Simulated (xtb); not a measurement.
xtb input (GFN2-xTB):

```bash
xtb mol.xyz --gfn 2 --ohess tight --chrg 0 --uhf 1
```
mol.xyz:
```
6

O      0.04277335    -0.69410613    -0.19572360
B     -1.34493142    -0.68449157    -0.16548466
H     -1.95569366    -0.68996008     0.87064263
B      0.82380474     0.40156440    -0.16500408
H      0.35778608     1.44884300    -0.19197839
H      2.03863343     0.27257901    -0.19747752
```

Output:

```
           -------------------------------------------------
          |                Calculation Setup                |
           -------------------------------------------------

           -------------------------------------------------
          |                 G F N 2 - x T B                 |
           -------------------------------------------------

        Reference                      10.1021/acs.jctc.8b01176
      * Hamiltonian:
        H0-scaling (s, p, d)           1.850000    2.230000    2.230000
        zeta-weighting                 0.500000
      * Dispersion:
        s8                             2.700000
        a1                             0.520000
        a2                             5.000000
        s9                             5.000000
      * Repulsion:
        kExp                           1.500000    1.000000
        rExp                           1.000000
      * Coulomb:
        alpha                          2.000000
        third order                    shell-resolved
        anisotropic                    true
        a3                             3.000000
        a5                             4.000000
        cn-shift                       1.200000
        cn-exp                         4.000000
        max-rad                        5.000000

          ...................................................
          :                      SETUP                      :
          :.................................................:
          :  # basis functions                  15          :
          :  # atomic orbitals                  15          :
          :  # shells                            9          :
          :  # electrons                        15          :
          :  max. iterations                   250          :
          :  Hamiltonian                  GFN2-xTB          :
          :  restarted?                      false          :
          :  GBSA solvation                  false          :
          :  PC potential                    false          :
          :  electronic temp.          300.0000000     K    :
          :  accuracy                    1.0000000          :
          :  -> integral cutoff          0.2500000E+02      :
          :  -> integral neglect         0.1000000E-07      :
          :  -> SCF convergence          0.1000000E-05 Eh   :
          :  -> wf. convergence          0.1000000E-03 e    :
          :  Broyden damping             0.4000000          :
          :  net charge                          0          :
          :  unpaired electrons                  1          :
          ...................................................

 iter      E             dE          RMSdq      gap      omega  full diag
   1     -7.9576224 -0.795762E+01  0.134E+01    1.19       0.0  T
   2     -8.0828352 -0.125213E+00  0.851E+00    1.37       1.0  T
   3     -8.0919556 -0.912036E-02  0.314E+00    1.48       1.0  T
   4     -8.0923473 -0.391686E-03  0.939E-01    1.70       1.0  T
   5     -8.0939958 -0.164849E-02  0.769E-01    1.58       1.0  T
   6     -8.0972479 -0.325214E-02  0.214E-01    1.63       1.0  T
[...]
           -------------------------------------------------

      molecular mass/u    :       40.6452833
   center of mass at/Å    :       -0.2010203      -0.1326650      -0.0883160
  moments of inertia/u·Å² :        0.2743986E+01   0.4787830E+02   0.4944550E+02
rotational constants/cm⁻¹ :        0.6143483E+01   0.3520934E+00   0.3409336E+00

 * 5 selected distances

     #   Z          #   Z                                           value/Å
     1   8 O        2   5 B                                       1.2529421
     2   5 B        3   1 H                                       1.1633316 (min)
     1   8 O        4   5 B                                       1.3237399 (max)
     4   5 B        5   1 H                                       1.1781063
     4   5 B        6   1 H                                       1.1782317

 * 2 distinct bonds (by element types)

   Z      Z             #   av. dist./Å        max./Å        min./Å
   1 H    5 B           3     1.1732232     1.1782317     1.1633316
   5 B    8 O           2     1.2883410     1.3237399     1.2529421

           -------------------------------------------------
          |               Frequency Printout                |
           -------------------------------------------------
 projected vibrational frequencies (cm⁻¹)
eigval :       -0.00    -0.00    -0.00    -0.00     0.00     0.00
eigval :      265.50   321.72   619.11   701.47   762.27   932.99
eigval :     1033.11  1211.96  1628.68  2556.61  2574.31  2648.16
 reduced masses (amu)
   1:  3.11   2:  7.21   3:  8.37   4: 11.55   5: 12.11   6: 11.88   7: 10.69   8: 10.89
   9:  2.77  10:  4.23  11:  3.82  12:  4.45  13:  7.24  14:  4.87  15: 13.26  16:  1.34
  17:  2.13  18:  2.00
 IR intensities (km·mol⁻¹)
   1:  0.36   2:  0.76   3:  0.97   4:  0.03   5:  0.04   6:  0.04   7:  0.78   8:  4.37
   9: 19.57  10:125.53  11: 58.10  12: 47.87  13:  0.87  14: 42.82  15: 52.29  16:140.96
  17:194.38  18:152.61
 Raman intensities (Ä⁴*amu⁻¹)
   1:  0.00   2:  0.00   3:  0.00   4:  0.00   5:  0.00   6:  0.00   7:  0.00   8:  0.00
   9:  0.00  10:  0.00  11:  0.00  12:  0.00  13:  0.00  14:  0.00  15:  0.00  16:  0.00
  17:  0.00  18:  0.00
 output can be read by thermo (or use thermo option).
 writing <g98.out> molden fake output.
 recommended (thermochemical) frequency scaling factor: 1.0
           -------------------------------------------------
          |             Thermodynamic Functions             |
Molecule has the following symmetry elements: (sigma)
It seems to be the Cs point group
Note: The following floating-point exceptions are signalling: IEEE_UNDERFLOW_FLAG IEEE_DENORMAL
normal termination of xtb
           -------------------------------------------------

cs  symmetry found (for desy threshold:  0.10E+00) used in thermo

          ...................................................
          :                      SETUP                      :
          :.................................................:
          :  # frequencies                          12      :
          :  # imaginary freq.                       0      :
          :  linear?                             false      :
          :  only rotor calc.                    false      :
          :  symmetry                               cs      :
          :  rotational number                       1      :
          :  scaling factor                  1.0000000      :
          :  rotor cutoff                   50.0000000 cm⁻¹ :
          :  imag. cutoff                  -20.0000000 cm⁻¹ :
          :.................................................:

    mode    ω/cm⁻¹     T·S(HO)/kcal·mol⁻¹    T·S(FR)/kcal·mol⁻¹   T·S(vib)
   ------------------------------------------------------------------------
       1    265.50    -0.48459 ( 99.87%)    -0.56138 (  0.13%)    -0.48469
   ------------------------------------------------------------------------

   temp. (K)  partition function   enthalpy   heat capacity  entropy
                                   cal/mol     cal/K/mol   cal/K/mol   J/K/mol
 298.15  VIB   2.01                  821.821      6.947      4.141
         ROT  0.616E+04              888.752      2.981     20.320
         INT  0.124E+05             1710.574      9.928     24.461
         TR   0.251E+27             1481.254      4.968     37.018
         TOT                        3191.8275    14.8960    61.4787   257.2270

       T/K    H(0)-H(T)+PV         H(T)/Eh          T*S/Eh         G(T)/Eh
   ------------------------------------------------------------------------
    298.15    0.508650E-02    0.398420E-01    0.292105E-01    0.106315E-01
   ------------------------------------------------------------------------

         :::::::::::::::::::::::::::::::::::::::::::::::::::::
         ::                  THERMODYNAMIC                  ::
         :::::::::::::::::::::::::::::::::::::::::::::::::::::
         :: total free energy          -8.061950262320 Eh   ::
         ::.................................................::
         :: total energy               -8.072581730235 Eh   ::
         :: zero point energy           0.034755493675 Eh   ::
         :: G(RRHO) w/o ZPVE           -0.024124025760 Eh   ::
         :: G(RRHO) contrib.            0.010631467915 Eh   ::
         :::::::::::::::::::::::::::::::::::::::::::::::::::::

optimized geometry written to: xtbopt.xyz

           -------------------------------------------------
          | TOTAL ENERGY               -8.072581730235 Eh   |
          | TOTAL ENTHALPY             -8.032739735742 Eh   |
          | TOTAL FREE ENERGY          -8.061950262320 Eh   |
          | GRADIENT NORM               0.000209618539 Eh/α |
          | HOMO-LUMO GAP               2.439195535590 eV   |
           -------------------------------------------------

------------------------------------------------------------------------
------------------------------------------------------------------------
 total:
 SCF:
 ANC optimizer:
 analytical hessian:
```
